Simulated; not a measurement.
Mulliken charges of C₂H₅BO₂, SMILES `CBOC=O` from ωB97M-V/def2-TZVPP (PBE0-D4/def2-TZVP geometry).

| atom | x (Å) | y (Å) | z (Å) | charge (e) |
| --- | --- | --- | --- | --- |
| C1 | -1.391 | -0.922 | 0.304 | -0.335 |
| B2 | -0.266 | 0.145 | 0.315 | 0.107 |
| O3 | 0.679 | 0.111 | -0.694 | -0.275 |
| C4 | 1.804 | 0.863 | -0.673 | 0.251 |
| O5 | 2.351 | 1.256 | 0.306 | -0.265 |
| H6 | -1.356 | -1.489 | 1.242 | 0.116 |
| H7 | -1.336 | -1.622 | -0.530 | 0.109 |
| H8 | -2.374 | -0.438 | 0.303 | 0.113 |
| H9 | -0.189 | 1.016 | 1.129 | 0.066 |
| H10 | 2.161 | 1.029 | -1.699 | 0.113 |

Problem. By hand: the dipole of these point charges (1 e Å = 4.8032 D).

Solution. Σ q r = (-0.259, -0.038, -0.124) e Å, of length 0.290 e Å = 1.39 D.

Problem. How does the dipole of the full density compare? (Best estimate.)

Solution. Computed: (-0.273, -0.145, -0.286) e Å, 2.02 D; the point charges give 0.69 times that, at 24° from its direction.

Point charges leave out the atoms' own dipoles, such as those of lone pairs, and Mulliken's split depends on the basis, so the two needn't agree.

Wall times of runs on this molecule (10 atoms): PBE0-D4/def2-TZVPP single point, 2.3 s; B97M-V/def2-TZVPP single point, 7 s; wB97M-V/def2-TZVPP single point, 8.5 s; PBE0-D4/def2-TZVP relaxation, 38 s; PBE0-D4/def2-TZVP vibrational analysis, 1.9 min. They ran on 2 threads of Intel Xeon Platinum 8488C. The hosts were shared, and the program was a development build.
